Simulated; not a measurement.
Consider the substitution at a C–C bond: `CC1(I)CO1` + `SC1CCCC1` → `CSC1CCCC1` + `IC1CO1`.

Isolated molecules relaxed with PBE0-D4/def2-TZVP; ΔE leaves out vibrations. CBS: MP2 limit from def2 TZ/QZ plus the TZ coupled-cluster correction, frozen cores. Elements past krypton have def2 core potentials. For I outer-core shells are correlated without core-valence functions, which leaves a few kJ/mol of doubt a bond. One conformer a species, not always the lowest.

```tsv
species	HF/def2-SVP energy (Eh)
`CC1(I)CO1`	-487.82745
`SC1CCCC1`	-592.42583
`CSC1CCCC1`	-631.42663
`IC1CO1`	-448.81264
```

(1) Work out ΔE.

Largest T1 diagnostic among the species: 0.011.

Answers

(1) ΔE = (-631.42663) + (-448.81264) − (-487.82745) − (-592.42583) = 0.01401 Eh = +36.8 kJ/mol. CCSD(T)/CBS gives +27.7 kJ/mol.

At CCSD(T), def2-SVP lies +15.5 kJ/mol from the extrapolated value and def2-TZVPP +2.0 kJ/mol. Leaving LDA and LC-ωPBE aside and taking each functional with its dispersion term where it has one, the values, not all of them listed here, spread over 6.0 kJ/mol, from revPBE-D4 to B97M-V. LDA lies +7.5 kJ/mol from PBE without D4. From BLYP to BHLYP (50 % exact exchange), in def2-TZVPP and without D4, ΔE moves by +3.4 kJ/mol.

Wall times of runs on species here: PBE0-D4/def2-TZVP vibrational analysis (3 runs), 2 to 3 min each. They ran on 2 to 4 threads of AMD EPYC 7R13 or Arm Neoverse V1, plus one NVIDIA H100 GPU for one of the runs. Shared hosts and GPUs; development build.
